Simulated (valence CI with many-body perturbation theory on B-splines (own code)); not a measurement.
## Rg96+: calculated level list

Computed by valence CI with perturbative core correlation (CI+MBPT): five valence electrons over a frozen Dirac-Fock core [Ne], a basis of 11 s, 11 p, 10 d, 8 f, 5 g, 2 h functions for each j, with the one-electron correlation potential Σ1, the two-electron term Σ2, the three-electron term Σ3, Breit, model QED; selected CI, second order for the rest, scaled by the run's own slope (own B-spline code, finite nucleus).

The last digits are not significant, and no measured levels were compared; by estimate large intervals hold to a few tenths of a per cent, small ones and those within an open d or f shell to about a per cent. Among the levels kept, up to 3900 cm⁻¹ of a level comes from second order outside the variational space, and about a tenth of that is noise between levels of different J, which matters for small intervals. The start configuration was taken from a lighter ion of the sequence.

Levels 91 to 135 of 185, with energies above the lowest level, (3s^2 3p1/2^2 3p3/2) J=3/2. "Leading %" is the weight of the configuration and term that name the level; weights of strongly mixed levels are sums over their largest components and can fall short. In the jj column 3d3/2^4 stands for four electrons in 3d with j = 3/2. Lifetimes count E1, E2, E3, M1 and M2 decay at the calculated energies, and are blank where another channel may lead or the interval is too uncertain; long ones can be off by a factor of two.

| No. | Configuration | Term | J | E (× 10³ cm⁻¹) | Leading % | Second component | Leading jj | Lifetime |
| --- | --- | --- | --- | --- | --- | --- | --- | --- |
| 91 | 3s3p³3d | ²F° | 7/2 | 51575 | 29 | 15 % 3s3p³3d ⁴F° | 3s 3p1/2 3p3/2^2 3d3/2 (82 %) | 9.34 fs |
| 92 | 3s3p³3d | ⁴D° | 1/2 | 51608 | 45 | 14 % 3s²3p3d² ⁴D° | 3s 3p1/2 3p3/2^2 3d3/2 (77 %) | 10.0 fs |
| 93 | 3s3p³3d | ⁴D° | 5/2 | 51631 | 22 | 16 % 3s3p³3d ⁴P° | 3s 3p1/2 3p3/2^2 3d3/2 (94 %) | 7.24 fs |
| 94 | 3s3p³3d | ⁴F° | 3/2 | 51757 | 36 | 16 % 3s3p³3d ²D° | 3s 3p1/2 3p3/2^2 3d3/2 (92 %) | 5.46 fs |
| 95 | 3s3p³3d | ²G° | 7/2 | 51791 | 52 | 15 % 3s3p³3d ⁴D° | 3s 3p1/2 3p3/2^2 3d3/2 (98 %) | 4.74 fs |
| 96 | 3s3p³3d | ²F° | 5/2 | 51811 | 30 | 19 % 3s3p³3d ²D° | 3s 3p1/2 3p3/2^2 3d3/2 (99 %) | 4.93 fs |
| 97 | 3s3p³3d | ⁴P° | 3/2 | 51829 | 28 | 15 % 3s3p³3d ⁴S° | 3s 3p1/2 3p3/2^2 3d3/2 (85 %) | 4.13 fs |
| 98 | 3s3p³3d | ²F° | 5/2 | 51836 | 31 | 22 % 3s3p³3d ²D° | 3s 3p1/2 3p3/2^2 3d3/2 (93 %) | 5.63 fs |
| 99 | 3s3p³3d | ²D° | 5/2 | 52051 | 12 | 11 % 3s3p³3d ⁴D° | 3s 3p1/2 3p3/2^2 3d3/2 (66 %) | 4.46 fs |
| 100 | 3s3p³3d | ²P° | 3/2 | 52118 | 14 | 11 % 3s3p³3d ⁴D° | 3s 3p1/2 3p3/2^2 3d3/2 (70 %) | 5.18 fs |
| 101 | 3s3p³3d | ⁴D° | 1/2 | 52169 | 52 | 31 % 3s3p³3d ²P° | 3s 3p1/2 3p3/2^2 3d3/2 (90 %) | 4.04 fs |
| 102 | 3p⁵ | ²P° | 3/2 | 52191 | 19 | 12 % 3s²3p3d² ⁴D° | 3s^2 3p3/2 3d3/2^2 (41 %) | 3.04 fs |
| 103 | 3s3p³3d | ²P° | 1/2 | 52236 | 32 | 17 % 3s3p³3d ²S° | 3s 3p1/2 3p3/2^2 3d3/2 (86 %) | 2.73 fs |
| 104 | 3s²3p3d² | ²G° | 7/2 | 52484 | 29 | 22 % 3s²3p3d² ²F° | 3s^2 3p3/2 3d3/2^2 (81 %) | 3.16 fs |
| 105 | 3s²3p3d² | ⁴F° | 5/2 | 52665 | 16 | 14 % 3s3p³3d ²F° | 3s^2 3p3/2 3d3/2^2 (52 %) | 2.25 fs |
| 106 | 3s²3p3d² | ⁴D° | 1/2 | 52701 | 36 | 14 % 3s²3p3d² ²P° | 3s^2 3p3/2 3d3/2^2 (52 %) | 2.28 fs |
| 107 | 3s²3p3d² | ⁴D° | 3/2 | 52767 | 12 | 11 % 3s²3p3d² ⁴F° | 3s^2 3p3/2 3d3/2^2 (56 %) | 2.40 fs |
| 108 | 3s²3p²3d | ²F | 7/2 | 52855 | 50 | 39 % 3s²3p²3d ⁴D | 3s^2 3p3/2^2 3d5/2 (99 %) | 2.08 ps |
| 109 | 3s²3p²3d | ⁴F | 9/2 | 52868 | 65 | 34 % 3s²3p²3d ²G | 3s^2 3p3/2^2 3d5/2 (99 %) | 2.22 ps |
| 110 | 3s²3p3d² | ²P° | 3/2 | 52987 | 19 | 15 % 3s3p³3d ²D° | 3s^2 3p3/2 3d3/2^2 (53 %) | 1.92 fs |
| 111 | 3s²3p²3d | ²P | 1/2 | 53030 | 64 | 21 % 3s²3p²3d ²S | 3s^2 3p3/2^2 3d5/2 (99 %) | 468 fs |
| 112 | 3s²3p²3d | ²D | 5/2 | 53282 | 72 | 18 % 3s²3p²3d ⁴D | 3s^2 3p3/2^2 3d5/2 (99 %) | 2.36 ps |
| 113 | 3s²3p²3d | ²P | 3/2 | 53400 | 46 | 24 % 3s²3p²3d ²D | 3s^2 3p3/2^2 3d5/2 (98 %) | 159 fs |
| 114 | 3s²3p²3d | ²D | 5/2 | 53461 | 51 | 23 % 3s²3p²3d ⁴P | 3s^2 3p3/2^2 3d5/2 (98 %) | 133 fs |
| 115 | 3s3p²3d² | ⁶F | 3/2 | 53962 | 17 | 15 % 3s3p²3d² ⁴D | 3s 3p1/2 3p3/2 3d3/2^2 (78 %) | 83.0 fs |
| 116 | 3s3p²3d² | ⁶F | 1/2 | 54088 | 48 | 32 % 3s3p²3d² ⁴D | 3s 3p1/2 3p3/2 3d3/2^2 (94 %) | 38.2 fs |
| 117 | 3s3p²3d² | ⁶G | 5/2 | 54132 | 23 | 12 % 3s3p²3d² ⁴F | 3s 3p1/2 3p3/2 3d3/2^2 (90 %) | 46.7 fs |
| 118 | 3s3p²3d² | ⁴G | 7/2 | 54298 | 23 | 19 % 3s3p²3d² ⁶G | 3s 3p1/2 3p3/2 3d3/2^2 (98 %) | 18.5 fs |
| 119 | 3p⁴3d | ⁴D | 3/2 | 54435 | 14 | 10 % 3p⁴3d ²D | 3s 3p1/2 3p3/2 3d3/2^2 (54 %) | 11.7 fs |
| 120 | 3s3p²3d² | ²G | 9/2 | 54474 | 27 | 20 % 3s3p²3d² ²H | 3s 3p1/2 3p3/2 3d3/2^2 (99 %) | 30.7 fs |
| 121 | 3p⁴3d | ²F | 7/2 | 54486 | 22 | 19 % 3p⁴3d ²G | 3p1/2^2 3p3/2^2 3d3/2 (64 %) | 9.95 fs |
| 122 | 3p⁴3d | ⁴P | 1/2 | 54524 | 34 | 14 % 3p⁴3d ²P | 3p1/2^2 3p3/2^2 3d3/2 (65 %) | 12.2 fs |
| 123 | 3p⁴3d | ⁴D | 5/2 | 54596 | 21 | 17 % 3p⁴3d ²F | 3p1/2^2 3p3/2^2 3d3/2 (69 %) | 6.64 fs |
| 124 | 3p⁴3d | ²D | 3/2 | 54672 | 20 | 16 % 3s3p²3d² ⁴F | 3s 3p1/2 3p3/2 3d3/2^2 (64 %) | 11.0 fs |
| 125 | 3s3p²3d² | ⁴G | 5/2 | 54840 | 29 | 21 % 3s3p²3d² ²F | 3s 3p1/2 3p3/2 3d3/2^2 (93 %) | 4.58 fs |
| 126 | 3s3p²3d² | ⁴P | 3/2 | 54848 | 14 | 10 % 3s3p²3d² ⁶D | 3s 3p1/2 3p3/2 3d3/2^2 (81 %) | 5.92 fs |
| 127 | 3s3p²3d² | ²G | 7/2 | 54904 | 27 | 23 % 3s3p²3d² ⁴H | 3s 3p1/2 3p3/2 3d3/2^2 (94 %) | 4.87 fs |
| 128 | 3s3p²3d² | ⁴D | 5/2 | 54979 | 18 | 11 % 3s3p²3d² ⁶D | 3s 3p1/2 3p3/2 3d3/2^2 (99 %) | 5.10 fs |
| 129 | 3p⁴3d | ²D | 3/2 | 54982 | 21 | 9 % 3s3p²3d² ⁴P | 3s 3p1/2 3p3/2 3d3/2^2 (59 %) | 5.23 fs |
| 130 | 3s3p²3d² | ⁴D | 3/2 | 55014 | 20 | 13 % 3s3p²3d² ⁶D | 3s 3p1/2 3p3/2 3d3/2^2 (85 %) | 4.02 fs |
| 131 | 3s3p²3d² | ²D | 5/2 | 55091 | 26 | 10 % 3s3p²3d² ⁴D | 3s 3p1/2 3p3/2 3d3/2^2 (96 %) | 6.71 fs |
| 132 | 3s3p³3d | ⁶D° | 9/2 | 55119 | 46 | 25 % 3s3p³3d ⁴G° | 3s 3p1/2 3p3/2^2 3d5/2 (96 %) | 34.3 fs |
| 133 | 3s3p²3d² | ⁴P | 1/2 | 55127 | 20 | 18 % 3s3p²3d² ⁶D | 3s 3p1/2 3p3/2 3d3/2^2 (81 %) | 3.03 fs |
| 134 | 3s3p²3d² | ⁴D | 7/2 | 55143 | 10 | 10 % 3p⁴3d ²F | 3s 3p1/2 3p3/2 3d3/2^2 (72 %) | 3.03 fs |
| 135 | 3s3p³3d | ⁴D° | 7/2 | 55175 | 45 | 25 % 3s3p³3d ⁶D° | 3s 3p1/2 3p3/2^2 3d5/2 (96 %) | 29.4 fs |

Where two levels of one J and parity lie close, their mixing, g and order are uncertain.

Time and hardware: the run behind this took 2.6 min of wall time on one thread of Arm Neoverse V2. The host was shared with other jobs.
